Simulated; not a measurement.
Reactions of `C[Te][SiH](O)F`.

Gas-phase electronic energies from the program, PBE0-D4/def2-TZVP geometries. CBS: MP2 limit from def2 TZ/QZ plus the TZ coupled-cluster correction, frozen cores. This one scheme is used for every species. Open shells (•) are unrestricted, without spin–orbit coupling. def2 core potentials past Kr. For Te outer-core shells are correlated without core-valence functions, which leaves a few kJ/mol of doubt a bond. One conformer a species, not always the lowest.

(1) Order these by ΔE at CCSD(T)/CBS, lowest first. (Estimate.)
A. `C[Te][SiH](O)F` + `N=CF` → `C/N=C\F` + `O[SiH](F)[TeH]`
B. `C[Te][SiH](O)F` + NH₃ → `C[Te][SiH](N)F` + H₂O
C. `C[Te][SiH](O)F` → `O[SiH]F`• + `C[Te]`•
D. `C[Te][SiH](O)F` + H₂ → `C[Te][SiH2]O` + H–F
E. `C[Te][SiH](O)F` + `BF` → `C[Te]BF` + `O[SiH2]F`
F. `C[Te][SiH](O)F` → `[CH2]` (triplet) + `O[SiH](F)[TeH]`
G. `C[Te][SiH](O)F` + H₂ → `O[SiH](F)[TeH]` + CH₄
H. `C[Te][SiH](O)F` + `C=N` → `C[Te]C=N` + `O[SiH2]F`

Largest T1 diagnostic: 0.014, for `O[SiH]F`•.

## Answers

(1) G (-15.0 kcal/mol), E (-1.1 kcal/mol), A (+6.0 kcal/mol), B (+9.5 kcal/mol), H (+17.6 kcal/mol), D (+31.1 kcal/mol), C (+76.1 kcal/mol), F (+105.2 kcal/mol).

Wall times of runs on species here: PBE0-D4/def2-TZVP relaxation (19 runs), 0.15 s to 2.4 min each. They ran on 2 to 4 threads of various AMD EPYC and Arm Neoverse processors (where recorded), plus one NVIDIA H100 GPU for one of the runs. Some shared hosts and GPUs; development build.
